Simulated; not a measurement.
Results of a calculation; reference values are marked as such.
Correlation energies from several functionals, in hartree. Species: Ru21+ [Ar] 3d5; Cn [Rn] 5f14 6d10 7s2; Zn [Ar] 3d10 4s2. Level of theory: non-relativistic Kohn-Sham, PBE, spin-polarised, spherical densities, point nucleus (a radial shooting solver on a logarithmic mesh with Libxc functionals). Every spin shell is full or empty, so the densities are truly spherical. Functionals are evaluated on that one density, not self-consistently.

functional,Ru21+,Cn,Zn
PW92,-2.5089,-12.205,-2.6529
PZ,-2.4981,-12.223,-2.6488
PBE,-1.1654,-7.4206,-1.4010
PBEsol,-1.3496,-8.2425,-1.6077
P86,-1.4286,-8.2945,-1.5954
PW91,-1.3128,-7.9250,-1.5212
AM05,-2.3160,-11.581,-2.4416
TPSS,-1.1705,-7.4158,-1.4054
revTPSS,-1.1825,-7.4677,-1.4296
r2SCAN,-1.1674,-7.4756,-1.4339
B95,-1.5698,-9.2860,-1.6757
Tao-Mo,-1.1113,-7.2921,-1.3362

Timing: 3 timed runs behind this needed 0.2 to 0.53 s of wall time each, on one thread (processor not recorded).
